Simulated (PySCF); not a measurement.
How the numbers were obtained: shieldings: GIAO PBE0/pcSseg-1, GFN2-xTB geometry, in PySCF 2.14 (relativity neglected, single conformer, no solvent, one averaged value for each set of equivalent atoms).

Referencing at the same level of theory: ¹H (σ = 31.72 ppm), ¹³C (σ = 186.93 ppm) vs TMS. Shifts are as computed. Against solution values, carbons near 30 ppm lie about +3 ppm off and those near 130 ppm about +5 ppm; carbons on Cl a further +6 ppm. Of 1211 compounds with measured shifts, 218 miss one by over three times the rms of a fit or turn the order of signals round; such compounds aren't used in these exercises. Carbons bonded to Cl come out too deshielded. OH and NH positions are gas-phase values without hydrogen bonding to other molecules.

(1) Order these molecules by the shift of their most shielded carbon, lowest δ first.
A. O=Cc1cc(Cl)ccp1
B. C=CC[Si@H]1C[C@@H](C#N)C1
C. C#CC(=O)/N=C(/C)C#N
D. N#Cc1cc(O)ccn1

(2) Order these molecules by the shift of their most shielded carbon-bound hydrogen, lowest δ first.
A. N#Cc1cc(O)ccn1
B. C#CC(=O)/N=C(/C)C#N
C. O=Cc1cc(Cl)ccp1
D. C=CC[Si@H]1C[C@@H](C#N)C1

(3) How many ¹³C and ¹H signals does each give (equivalence by symmetry and fast rotation, but not about amide C–N or C=N bonds)? `C#CC(=O)/N=C(/C)C#N`, `O=Cc1cc(Cl)ccp1`, `N#Cc1cc(O)ccn1`, `C=CC[Si@H]1C[C@@H](C#N)C1`

Answers

(1) B (17.5 ppm, sp3 CH α to a nitrile), C (30.2 ppm, methyl carbon), D (117.8 ppm, aromatic CH), A (143.4 ppm, aromatic CH).

(2) D (1.80 ppm, hydrogen on an sp3 CH2 bonded to Si), B (2.45 ppm, hydrogen on a methyl carbon), A (7.04 ppm, hydrogen on an aromatic CH), C (8.18 ppm, hydrogen on an aromatic CH).

(3) C#CC(=O)/N=C(/C)C#N: 6 C, 2 H; O=Cc1cc(Cl)ccp1: 6 C, 4 H; N#Cc1cc(O)ccn1: 6 C, 4 H; C=CC[Si@H]1C[C@@H](C#N)C1: 6 C, 8 H.

Cost: 4 timed runs behind this (PBE0/pcSseg-1 NMR shielding; inputs of 13 to 20 atoms) took 22 to 75 s of wall time each, on one thread of various Arm Neoverse and Intel Xeon processors (where recorded). Some hosts were shared with other jobs.
